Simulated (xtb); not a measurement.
xtb was given this input:
```
$ xtb mol.xyz --gfn 2 --chrg 1 --opt vtight --json

# file mol.xyz
2

B      0.08758219    -0.03364220    -0.56388869
O     -0.07978550     0.06603174     0.50110020
```

Problem. What does this run give for the HOMO-LUMO gap, total energy at the end of the optimisation?

Solution. 
```json
{
 "HOMO-LUMO gap": "3.92 eV",
 "total_energy_at_the_end_of_the_optimisation": "-4.6578 Eh"
}
```
